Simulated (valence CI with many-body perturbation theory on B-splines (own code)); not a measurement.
# Lv XIII: E2, M1 decay

Method: valence CI with perturbative core correlation (CI+MBPT): four valence electrons over a frozen Dirac-Fock core [Rn] 5f14, a basis of 9 s, 9 p, 10 d, 8 f, 5 g, 3 h, 1 i functions for each j, with the one-electron correlation potential Σ1, the two-electron term Σ2, the three-electron term Σ3, Breit, model QED; selected CI, second order for the rest, scaled by the run's own slope (own B-spline code, finite nucleus).

No measured levels were compared; by estimate terms of the open shell hold to 2 to 4 % of their energy, and close levels can change places. Core correlation moves these levels by up to 16000 cm⁻¹, and in measured spectra 5 to 20 % of such shifts remained as error; rates that hang on mixing are uncertain with them. The list stops below the first excitations out of the core. The start configuration was taken from a lighter ion of the sequence.

Lines 1 to 50 of 120 in falling wavelength, among levels below 46.589 eV, chosen from the decays that carry over 1 % of a level's rate. Wavelengths and rates use the calculated energies, so an error of 3000 cm⁻¹ moves a line at 2282 nm by 68 % and its rate by three times that or more. Electric multipoles are in the length gauge, E1 and E2 with the static RPA response of the core. Weak lines are less certain than strong ones. Lines between different terms over intervals too small for the method are left out, as are lines whose strength nearly cancels.

Levels are named by their leading jj configuration (3d3/2^4 stands for four electrons in 3d with j = 3/2), which in mixed levels can hold well under half, so a name can repeat and another be missing. Letters in brackets count levels of one name in rising energy.

| λ vac (nm) | Upper | Lower | Type | A (s⁻¹) | Branch % |
| --- | --- | --- | --- | --- | --- |
| 2282 | (6d3/2^3 6d5/2) J=3 | (6d3/2^3 6d5/2) J=2 | M1 | 1.15e+00 | 52.4 |
| 2273 | (6d3/2^2 6d5/2^2) J=6 | (6d3/2^2 6d5/2^2) J=5 | M1 | 6.28e-01 | 17.9 |
| 2065 | (6d3/2^3 6d5/2) J=3 | (6d3/2^3 6d5/2) J=4 | M1 | 1.03e+00 | 46.9 |
| 658.2 | (6d3/2^2 6d5/2^2) J=4 [b] | (6d3/2^2 6d5/2^2) J=3 [a] | M1 | 2.31e+01 | 3.0 |
| 641.5 | (6d3/2^3 6d5/2) J=2 | (6d3/2^3 6d5/2) J=1 | M1 | 6.71e+01 | 79.4 |
| 578.6 | (6d3/2^2 6d5/2^2) J=2 [d] | (6d3/2^2 6d5/2^2) J=2 [c] | M1 | 4.18e+01 | 6.8 |
| 522.4 | (6d3/2^2 6d5/2^2) J=2 [b] | (6d3/2^2 6d5/2^2) J=2 [a] | M1 | 3.74e+01 | 3.5 |
| 487.0 | (6d3/2^2 6d5/2^2) J=4 [c] | (6d3/2^2 6d5/2^2) J=3 [b] | M1 | 2.15e+01 | 1.4 |
| 433.4 | (6d3/2 6d5/2^3) J=0 | (6d3/2 6d5/2^3) J=1 [a] | M1 | 8.96e+01 | 2.3 |
| 319.0 | (6d3/2 6d5/2^3) J=1 [b] | (6d3/2^2 6d5/2^2) J=0 [b] | M1 | 2.47e+02 | 3.6 |
| 317.3 | (6d3/2^2 6d5/2^2) J=2 [d] | (6d3/2^2 6d5/2^2) J=2 [b] | M1 | 4.09e+01 | 6.6 |
| 313.7 | (6d3/2 6d5/2^3) J=3 [b] | (6d3/2^2 6d5/2^2) J=2 [d] | M1 | 7.70e+01 | 1.5 |
| 306.5 | (6d3/2^2 6d5/2^2) J=2 [d] | (6d3/2^2 6d5/2^2) J=3 [b] | M1 | 1.81e+01 | 2.9 |
| 299.6 | (6d3/2^2 6d5/2^2) J=2 [c] | (6d3/2^2 6d5/2^2) J=2 [a] | M1 | 5.76e+01 | 1.1 |
| 283.0 | (6d3/2^2 6d5/2^2) J=4 [c] | (6d3/2^2 6d5/2^2) J=4 [a] | M1 | 1.38e+02 | 9.1 |
| 266.0 | (6d3/2 6d5/2^3) J=2 [b] | (6d3/2 6d5/2^3) J=3 [a] | M1 | 1.07e+02 | 2.1 |
| 263.4 | (6d3/2^2 6d5/2^2) J=2 [d] | (6d3/2^2 6d5/2^2) J=1 | M1 | 9.11e+00 | 1.5 |
| 243.4 | (6d3/2^2 6d5/2^2) J=2 [a] | (6d3/2^3 6d5/2) J=3 | M1 | 6.28e+01 | 1.1 |
| 225.7 | (6d3/2^2 6d5/2^2) J=4 [a] | (6d3/2^3 6d5/2) J=3 | M1 | 3.55e+02 | 11.0 |
| 220.2 | (6d3/2 6d5/2^3) J=3 [a] | (6d3/2^2 6d5/2^2) J=4 [b] | M1 | 2.78e+02 | 3.2 |
| 220.1 | (6d3/2^2 6d5/2^2) J=3 [a] | (6d3/2^3 6d5/2) J=3 | M1 | 1.85e+03 | 56.5 |
| 220.0 | (6d3/2^2 6d5/2^2) J=2 [a] | (6d3/2^3 6d5/2) J=2 | M1 | 9.69e+02 | 16.5 |
| 218.1 | (6d3/2 6d5/2^3) J=1 [b] | (6d3/2^2 6d5/2^2) J=2 [d] | M1 | 9.97e+02 | 14.7 |
| 217.8 | (6d3/2 6d5/2^3) J=2 [a] | (6d3/2^2 6d5/2^2) J=2 [c] | M1 | 2.59e+02 | 3.6 |
| 216.0 | (6d3/2^2 6d5/2^2) J=2 [d] | (6d3/2^2 6d5/2^2) J=3 [a] | M1 | 3.04e+01 | 4.9 |
| 213.5 | (6d3/2 6d5/2^3) J=3 [c] | (6d3/2^2 6d5/2^2) J=2 [d] | M1 | 3.06e+02 | 6.6 |
| 203.5 | (6d3/2^2 6d5/2^2) J=4 [a] | (6d3/2^3 6d5/2) J=4 | M1 | 2.86e+03 | 88.9 |
| 203.4 | (6d3/2 6d5/2^3) J=3 [b] | (6d3/2^2 6d5/2^2) J=2 [c] | M1 | 7.20e+01 | 1.4 |
| 202.2 | (6d3/2^3 6d5/2) J=1 | (6d3/2^4) J=0 | M1 | 3.13e+03 | 100.0 |
| 200.7 | (6d3/2^2 6d5/2^2) J=3 [a] | (6d3/2^3 6d5/2) J=2 | M1 | 1.41e+03 | 43.1 |
| 197.4 | (6d3/2^2 6d5/2^2) J=2 [d] | (6d3/2^2 6d5/2^2) J=2 [a] | M1 | 6.41e+00 | 1.0 |
| 195.9 | (6d3/2 6d5/2^3) J=1 [a] | (6d3/2^2 6d5/2^2) J=2 [b] | M1 | 4.09e+02 | 3.7 |
| 192.7 | (6d3/2 6d5/2^3) J=2 [b] | (6d3/2^2 6d5/2^2) J=2 [d] | M1 | 1.97e+02 | 3.8 |
| 190.6 | (6d3/2^2 6d5/2^2) J=0 [b] | (6d3/2^2 6d5/2^2) J=1 | M1 | 1.16e+03 | 37.2 |
| 189.0 | (6d3/2 6d5/2^3) J=5 | (6d3/2^2 6d5/2^2) J=4 [b] | M1 | 1.54e+03 | 35.9 |
| 184.0 | (6d3/2 6d5/2^3) J=4 [a] | (6d3/2^2 6d5/2^2) J=5 | M1 | 3.37e+02 | 4.4 |
| 178.1 | (6d3/2^2 6d5/2^2) J=5 | (6d3/2^3 6d5/2) J=4 | M1 | 1.73e+03 | 99.7 |
| 173.9 | (6d3/2 6d5/2^3) J=1 [a] | (6d3/2^2 6d5/2^2) J=1 | M1 | 2.14e+03 | 19.4 |
| 172.9 | (6d3/2 6d5/2^3) J=5 | (6d3/2^2 6d5/2^2) J=6 | M1 | 8.03e+02 | 18.8 |
| 172.0 | (6d3/2^2 6d5/2^2) J=1 | (6d3/2^3 6d5/2) J=2 | M1 | 3.39e+03 | 97.8 |
| 169.7 | (6d3/2 6d5/2^3) J=3 [c] | (6d3/2^2 6d5/2^2) J=4 [c] | M1 | 1.94e+03 | 42.0 |
| 169.2 | (6d3/2^2 6d5/2^2) J=3 [b] | (6d3/2^3 6d5/2) J=3 | M1 | 4.46e+02 | 18.8 |
| 167.7 | (6d3/2 6d5/2^3) J=6 | (6d3/2^2 6d5/2^2) J=6 | M1 | 1.66e+03 | 44.5 |
| 166.2 | (6d3/2 6d5/2^3) J=2 [a] | (6d3/2^2 6d5/2^2) J=2 [b] | M1 | 1.74e+03 | 24.2 |
| 166.1 | (6d3/2 6d5/2^3) J=4 [a] | (6d3/2^2 6d5/2^2) J=3 [a] | M1 | 1.89e+03 | 24.4 |
| 166.1 | (6d3/2^2 6d5/2^2) J=2 [b] | (6d3/2^3 6d5/2) J=3 | M1 | 2.14e+01 | 2.0 |
| 166.1 | (6d3/2^2 6d5/2^2) J=2 [b] | (6d3/2^3 6d5/2) J=3 | E2 | 1.52e+01 | 1.4 |
| 165.4 | (6d3/2^2 6d5/2^2) J=0 [a] | (6d3/2^3 6d5/2) J=1 | M1 | 8.83e+03 | 100.0 |
| 165.2 | (6d3/2^2 6d5/2^2) J=6 | (6d3/2^3 6d5/2) J=4 | E2 | 2.87e+00 | 82.1 |
| 165.0 | (6d3/2 6d5/2^3) J=3 [a] | (6d3/2^2 6d5/2^2) J=3 [a] | M1 | 3.15e+03 | 35.7 |

Timing: the calculation behind this needed 5.8 min of wall time on one thread of Intel Xeon at 2.3 GHz. The host was shared with other jobs.
